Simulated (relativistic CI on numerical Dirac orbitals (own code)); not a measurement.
# Electric-dipole lines of Cf95+

These numbers are calculated, not measured: Dirac-Coulomb-Breit CI, KLI orbitals optimised for each configuration, model QED (radiative potential, 1s self-energy scaled to tabulated hydrogen-like ionisation energies), unscaled Slater integrals (own radial code, finite nucleus).

Configuration list (outside the closed core 1s2): 2s, 2p, 3s, 3p, 3d, 4s, 4p, 4d, 4f, 5s, 5p, 5d, 5f, 5g, 6s, 6p, 6d. Levels of other configurations are missing.

```
λ vac (nm)            Lower            Upper   A (s⁻¹)        gf  Branching (%)
   0.04137   2p 2P°_1/2 [2]   4d 2D_3/2 [12]  2.08e+15  2.14e-01           71.8
   0.05078   2p 2P°_3/2 [3]   4d 2D_5/2 [14]  1.76e+15  4.08e-01           74.1
   0.05190    2s 2S_1/2 [1]   3p 2P°_3/2 [6]  1.28e+15  2.07e-01           96.2
   0.05257   2p 2P°_1/2 [2]    3d 2D_3/2 [7]  5.60e+15  9.28e-01           85.1
   0.05591    2s 2S_1/2 [1]   3p 2P°_1/2 [5]  2.90e+15  2.72e-01           99.4
   0.06786   2p 2P°_3/2 [3]    3d 2D_5/2 [8]  5.38e+15  2.23e+00           98.4
   0.06944   2p 2P°_3/2 [3]    3d 2D_3/2 [7]  8.85e+14  2.56e-01           13.4
   0.07724   2p 2P°_3/2 [3]    3s 2S_1/2 [4]  1.11e+15  1.98e-01           79.6
   0.13128   3p 2P°_3/2 [6]   5d 2D_5/2 [21]  2.95e+14  4.58e-01           23.8
   0.13142    3d 2D_3/2 [7]  5f 2F°_5/2 [20]  3.99e+14  6.20e-01           58.7
   0.13683    3d 2D_5/2 [8]  5f 2F°_7/2 [23]  3.87e+14  8.69e-01           60.8
   0.15291   3p 2P°_1/2 [5]   4d 2D_3/2 [12]  4.21e+14  5.91e-01           14.5
   0.16597    3s 2S_1/2 [4]  4p 2P°_1/2 [10]  3.69e+14  3.05e-01           22.3
   0.18867   3p 2P°_3/2 [6]   4d 2D_5/2 [14]  5.87e+14  1.88e+00           24.7
   0.18895    3d 2D_3/2 [7]  4f 2F°_5/2 [13]  1.16e+15  3.72e+00           89.9
   0.19391   3p 2P°_3/2 [6]   4d 2D_3/2 [12]  1.07e+14  2.42e-01            3.7
   0.19904    3d 2D_5/2 [8]  4f 2F°_7/2 [15]  1.16e+15  5.53e+00           96.0
   0.20174    3d 2D_5/2 [8]  4f 2F°_5/2 [13]  7.59e+13  2.78e-01            5.9
   0.20514    2s 2S_1/2 [1]   2p 2P°_3/2 [3]  1.79e+14  4.53e-01           99.6
   0.21961   3p 2P°_3/2 [6]    4s 2S_1/2 [9]  2.96e+14  4.28e-01           33.1
   0.26844  4p 2P°_3/2 [11]   6d 2D_5/2 [29]  7.31e+13  4.74e-01           10.1
   0.33724  4p 2P°_1/2 [10]   5d 2D_3/2 [19]  6.84e+13  4.67e-01            4.5
   0.37063    4s 2S_1/2 [9]  5p 2P°_1/2 [17]  8.30e+13  3.42e-01            8.7
   0.40594  4p 2P°_3/2 [11]   5d 2D_5/2 [21]  1.20e+14  1.77e+00            9.6
   0.40653   4d 2D_3/2 [12]  5f 2F°_5/2 [20]  2.08e+14  3.10e+00           30.7
   0.42523  4f 2F°_5/2 [13]   5g 2G_7/2 [22]  3.58e+14  7.75e+00           94.0
   0.42525   4d 2D_5/2 [14]  5f 2F°_7/2 [23]  2.19e+14  4.76e+00           34.5
   0.43391  4f 2F°_7/2 [15]   5g 2G_9/2 [24]  3.60e+14  1.02e+01           97.4
   0.47944  4p 2P°_3/2 [11]   5s 2S_1/2 [16]  9.71e+13  6.69e-01           17.9
   0.69132    3s 2S_1/2 [4]   3p 2P°_3/2 [6]  2.91e+13  8.35e-01            2.2
   0.71934   3p 2P°_1/2 [5]    3d 2D_3/2 [7]  1.78e+13  5.52e-01            0.3
   0.74800  5p 2P°_3/2 [18]   6d 2D_5/2 [29]  3.51e+13  1.76e+00            4.8
   0.88840   5d 2D_3/2 [19]  6p 2P°_1/2 [26]  2.36e+13  5.59e-01            4.1
   0.89240  5p 2P°_3/2 [18]   6s 2S_1/2 [25]  3.84e+13  9.16e-01           11.3
    1.6664    4s 2S_1/2 [9]  4p 2P°_3/2 [11]  7.13e+12  1.19e+00            0.8
    1.7283  4p 2P°_1/2 [10]   4d 2D_3/2 [12]  5.50e+12  9.86e-01            0.2
    2.9140   3p 2P°_3/2 [6]    3d 2D_5/2 [8]  3.41e+11  2.60e-01            0.0
    3.3055   5s 2S_1/2 [16]  5p 2P°_3/2 [18]  2.33e+12  1.52e+00            0.4
    3.4231  5p 2P°_1/2 [17]   5d 2D_3/2 [19]  1.95e+12  1.37e+00            0.1
    5.7840   6s 2S_1/2 [25]  6p 2P°_3/2 [27]  9.22e+11  1.85e+00            0.3
    5.9847  6p 2P°_1/2 [26]   6d 2D_3/2 [28]  8.01e+11  1.72e+00            0.1
    6.8266  4p 2P°_3/2 [11]   4d 2D_5/2 [14]  1.14e+11  4.77e-01            0.0
    13.310  5p 2P°_3/2 [18]   5d 2D_5/2 [21]  4.22e+10  6.72e-01            0.0
    13.657   5d 2D_3/2 [19]  5f 2F°_5/2 [20]  3.02e+10  5.06e-01            0.0
    23.024  6p 2P°_3/2 [27]   6d 2D_5/2 [29]  1.80e+10  8.57e-01            0.0
```

Terms are leading LS components. Brackets give the number of a level in order of energy, since labels repeat. The list gives strong lines, with weight on those to low levels, without lines whose two gauges differ by over a factor of 2.5. Levels whose partners in the same complex of configurations lie outside the list can be far off, and so can their lines. Rates are taken at the computed energies, electric ones in the length gauge.

At this charge energies of transitions that change n are usually good to better than 1 %, and those within a shell (Δn = 0) to a few per cent.

The calculation behind this needed 0.73 s of wall time on one thread (processor not recorded).
